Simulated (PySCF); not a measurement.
Cl₃Te (SMILES Cl[Te+](Cl)Cl), charge +1, singlet, at a GFN2-xTB geometry (all electrons, no relativity); SVWN5/STO-3G (PySCF).

Starting point, a job that works:

Here is a job for PySCF.
```python
from pyscf import gto, scf, dft

mol = gto.M(
    atom='''
Te
Cl 1 2.279288
Cl 1 2.279288 2 100.463335
Cl 1 2.279288 3 100.463336 2 102.820993
''',
    basis='sto-3g',
    charge=1,
    verbose=4,
)

mf = dft.RKS(mol)
mf.xc = 'lda,vwn'
mf.kernel()
mf.analyze()
```

It converges to -7904.00085 Eh.

Edit:
```diff
 Cl 1 2.279288 2 100.463335
-Cl 1 2.279288 3 100.463336 2 102.820993
+Cl 1 2.279288 1 100.463336 2 102.820993
 ''',
```

Q: What does the program do after this edit?

A: Row 4 names one atom for both the bond and the angle. The program stops before any SCF cycle: `numpy.linalg.LinAlgError: A singular matrix detected: slice(s) [0] are singular.`.

Edit:
```diff
     charge=1,
+    spin=2,
 )
-mf = dft.RKS(mol)
+mf = dft.UKS(mol)
 mf.xc = 'lda,vwn'
```

Q: What happens when this is run?

A: The spin was typed as 2, another state of the same parity. The run doesn't converge: `SCF not converged.`.

Edit:
```diff
 mf.xc = 'lda,vwn'
-mf.kernel()
-mf.analyze()
+mf.kernel
+print('E =', mf.e_tot)
```

Q: What happens when this is run?

A: mf.kernel was named but not called. No SCF is run; the script ends without an error and prints an energy of 0.

Edit:
```diff
 ''',
-    basis='sto-3g',
+    basis='6-311g**',
     charge=1,
```

Q: Predict the outcome of the edited job.

A: 6-311G** has no functions for one of the elements. The program stops before any SCF cycle: `pyscf.lib.exceptions.BasisNotFoundError: Basis set not found for Te in 6-311g**`.
